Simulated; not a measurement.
System: CH$_{3}$Br$_{2}$Ge, net charge 0, doublet state. It need not be the lowest isomer of its formula. SMILES: [CH3][Ge]([Br])[Br]
Geometry: optimised at B3LYP-D3(BJ)/def2-TZVP.

Quantity: atomisation energy (electronic, to ground-state atoms), in kJ/mol. Valence correlation only, unless marked. Open shells are spin-unrestricted. Spin-orbit coupling is left out. Frozen are the shells of the preceding noble gas and the d and f shells that filled before the atom's block. Non-relativistic. The coupled-cluster limit lacks core correlation, which all-electron functionals hold. Basis-set limits of correlation are two-point, X^-3; Hartree-Fock from the larger set.

```json
[
 {"level": "PBE-D3(BJ)/def2-TZVPD", "program": "unnamed code + dftd3", "atomisation energy (kJ/mol)": "2204.9"},
 {"level": "BLYP/def2-TZVPD", "program": "unnamed code", "atomisation energy (kJ/mol)": "[?]"},
 {"level": "revPBE-D3(BJ)/def2-TZVPD", "program": "unnamed code + dftd3", "atomisation energy (kJ/mol)": "[?]"},
 {"level": "PBE0/def2-TZVP", "program": "unnamed code", "atomisation energy (kJ/mol)": "2154.6"},
 {"level": "PBE0/def2-QZVPP", "program": "unnamed code", "atomisation energy (kJ/mol)": "2153.5"},
 {"level": "BHLYP-D3(BJ)/def2-TZVPD", "program": "unnamed code + dftd3", "atomisation energy (kJ/mol)": "[?]"},
 {"level": "wB97X-V/def2-TZVPD", "program": "unnamed code", "atomisation energy (kJ/mol)": "2155.4"},
 {"level": "SCS-MP2/aug-cc-pVQZ", "program": "unnamed code", "atomisation energy (kJ/mol)": "2141.0"},
 {"level": "CCSD/def2-TZVPPD", "program": "unnamed code", "atomisation energy (kJ/mol)": "2058.5"},
 {"level": "CCSD/aug-cc-pVQZ", "program": "unnamed code", "atomisation energy (kJ/mol)": "[?]"},
 {"level": "CCSD/def2-QZVPPD", "program": "unnamed code", "atomisation energy (kJ/mol)": "2084.0"},
 {"level": "CCSD(T)/CBS(aug-cc-pVTZ,aug-cc-pVQZ)", "program": "unnamed code", "atomisation energy (kJ/mol)": "2153.8"}
]
```

Problem. Some entries are withheld; supply them.

Solution. 
- BLYP/def2-TZVPD, atomisation energy (kJ/mol): 2097.7
- revPBE-D3(BJ)/def2-TZVPD, atomisation energy (kJ/mol): 2145.8
- BHLYP-D3(BJ)/def2-TZVPD, atomisation energy (kJ/mol): 2098.4
- CCSD/aug-cc-pVQZ, atomisation energy (kJ/mol): 2089.0
